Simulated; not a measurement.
Results of a calculation; reference values are marked as such.
Np I, configuration [Rn] 5f4 6d1 7s2.

Level of theory: Dirac Kohn-Sham, PBE, spin-unpolarised, spherical densities, finite nucleus; open shells are shared between the two j in proportion to 2j + 1; Fermi nuclear charge, rms radius 5.7436 fm (a radial shooting solver on a logarithmic mesh with Libxc functionals).

Energy parts (Ry):
part                        energy
total                  -57719.9977
kinetic                 70994.3342
electron-nucleus      -149231.6691
Hartree                 21493.4573
exchange-correlation     -976.1201

Orbitals (lengths in bohr, moments of r in powers of bohr):
[
 {"orbital": "1s1/2", "occ.": "2", "eigenvalue (Ry)": "-8726.876", "<1/r>": "124.8", "<r^2>": "0.0002542", "small-component weight": "1.30e-01"},
 {"orbital": "2s1/2", "occ.": "2", "eigenvalue (Ry)": "-1636.746", "<1/r>": "31.65", "<r^2>": "0.003737", "small-component weight": "3.08e-02"},
 {"orbital": "2p1/2", "occ.": "2", "eigenvalue (Ry)": "-1580.590", "<1/r>": "31.64", "<r^2>": "0.002565", "small-component weight": "3.10e-02"},
 {"orbital": "2p3/2", "occ.": "4", "eigenvalue (Ry)": "-1283.759", "<1/r>": "23.08", "<r^2>": "0.003729", "small-component weight": "2.61e-02"},
 {"orbital": "3s1/2", "occ.": "2", "eigenvalue (Ry)": "-414.7098", "<1/r>": "11.51", "<r^2>": "0.02417", "small-component weight": "1.06e-02"},
 {"orbital": "3p1/2", "occ.": "2", "eigenvalue (Ry)": "-388.7666", "<1/r>": "11.42", "<r^2>": "0.02167", "small-component weight": "1.06e-02"},
 {"orbital": "3p3/2", "occ.": "4", "eigenvalue (Ry)": "-320.1828", "<1/r>": "9.158", "<r^2>": "0.02778", "small-component weight": "9.13e-03"},
 {"orbital": "3d3/2", "occ.": "4", "eigenvalue (Ry)": "-278.6026", "<1/r>": "9.062", "<r^2>": "0.02081", "small-component weight": "9.02e-03"},
 {"orbital": "3d5/2", "occ.": "6", "eigenvalue (Ry)": "-264.7656", "<1/r>": "8.610", "<r^2>": "0.02244", "small-component weight": "8.66e-03"},
 {"orbital": "4s1/2", "occ.": "2", "eigenvalue (Ry)": "-106.4093", "<1/r>": "4.934", "<r^2>": "0.1119", "small-component weight": "3.86e-03"},
 {"orbital": "4p1/2", "occ.": "2", "eigenvalue (Ry)": "-94.60245", "<1/r>": "4.827", "<r^2>": "0.1113", "small-component weight": "3.76e-03"},
 {"orbital": "4p3/2", "occ.": "4", "eigenvalue (Ry)": "-76.62481", "<1/r>": "4.049", "<r^2>": "0.1386", "small-component weight": "3.21e-03"},
 {"orbital": "4d3/2", "occ.": "4", "eigenvalue (Ry)": "-57.69548", "<1/r>": "3.870", "<r^2>": "0.1377", "small-component weight": "3.00e-03"},
 {"orbital": "4d5/2", "occ.": "6", "eigenvalue (Ry)": "-54.39861", "<1/r>": "3.712", "<r^2>": "0.1463", "small-component weight": "2.86e-03"},
 {"orbital": "4f5/2", "occ.": "6", "eigenvalue (Ry)": "-29.51217", "<1/r>": "3.449", "<r^2>": "0.1392", "small-component weight": "2.52e-03"},
 {"orbital": "4f7/2", "occ.": "8", "eigenvalue (Ry)": "-28.64492", "<1/r>": "3.389", "<r^2>": "0.1434", "small-component weight": "2.47e-03"},
 {"orbital": "5s1/2", "occ.": "2", "eigenvalue (Ry)": "-23.80307", "<1/r>": "2.196", "<r^2>": "0.4780", "small-component weight": "1.25e-03"},
 {"orbital": "5p1/2", "occ.": "2", "eigenvalue (Ry)": "-19.16945", "<1/r>": "2.086", "<r^2>": "0.5179", "small-component weight": "1.16e-03"},
 {"orbital": "5p3/2", "occ.": "4", "eigenvalue (Ry)": "-14.85923", "<1/r>": "1.797", "<r^2>": "0.6449", "small-component weight": "9.67e-04"},
 {"orbital": "5d3/2", "occ.": "4", "eigenvalue (Ry)": "-8.03895", "<1/r>": "1.575", "<r^2>": "0.8137", "small-component weight": "7.72e-04"},
 {"orbital": "5d5/2", "occ.": "6", "eigenvalue (Ry)": "-7.39698", "<1/r>": "1.515", "<r^2>": "0.8683", "small-component weight": "7.29e-04"},
 {"orbital": "5f5/2", "occ.": "1.71429", "eigenvalue (Ry)": "-0.34598", "<1/r>": "0.9715", "<r^2>": "2.430", "small-component weight": "3.27e-04"},
 {"orbital": "5f7/2", "occ.": "2.28571", "eigenvalue (Ry)": "-0.27513", "<1/r>": "0.9422", "<r^2>": "2.635", "small-component weight": "3.10e-04"},
 {"orbital": "6s1/2", "occ.": "2", "eigenvalue (Ry)": "-3.64396", "<1/r>": "0.9265", "<r^2>": "2.318", "small-component weight": "3.06e-04"},
 {"orbital": "6p1/2", "occ.": "2", "eigenvalue (Ry)": "-2.29530", "<1/r>": "0.8201", "<r^2>": "2.915", "small-component weight": "2.44e-04"},
 {"orbital": "6p3/2", "occ.": "4", "eigenvalue (Ry)": "-1.59159", "<1/r>": "0.6966", "<r^2>": "3.877", "small-component weight": "1.84e-04"},
 {"orbital": "6d3/2", "occ.": "0.4", "eigenvalue (Ry)": "-0.19093", "<1/r>": "0.4196", "<r^2>": "11.70", "small-component weight": "6.54e-05"},
 {"orbital": "6d5/2", "occ.": "0.6", "eigenvalue (Ry)": "-0.15301", "<1/r>": "0.3900", "<r^2>": "13.66", "small-component weight": "5.62e-05"},
 {"orbital": "7s1/2", "occ.": "2", "eigenvalue (Ry)": "-0.31646", "<1/r>": "0.3133", "<r^2>": "18.17", "small-component weight": "3.68e-05"}
]

The highest occupied level is 6d5/2 at -2.082 eV. Summed over all electrons, <r^2> = 103.3 bohr^2, which gives a Langevin (diamagnetic) susceptibility term of -81.8 x 10^-6 cm^3/mol. For comparison, the ionisation energy in NIST's Atomic Spectra Database is 6.266 eV (measured). In exact Kohn-Sham theory the highest level is minus the ionisation energy, but local and semilocal functionals leave it too shallow, through self-interaction and a potential that decays too fast; potentials with the right tail come closer. The electron density at the nucleus is 6.755e+06 e/bohr^3. The density falls to 0.001 e/bohr^3 at r = 5.33 bohr.

Beside tabulated values, note that spin-unpolarised runs miss the spin-polarisation part of the exchange energy of open shells.

The calculation behind this took 0.28 s on one thread (processor not recorded).
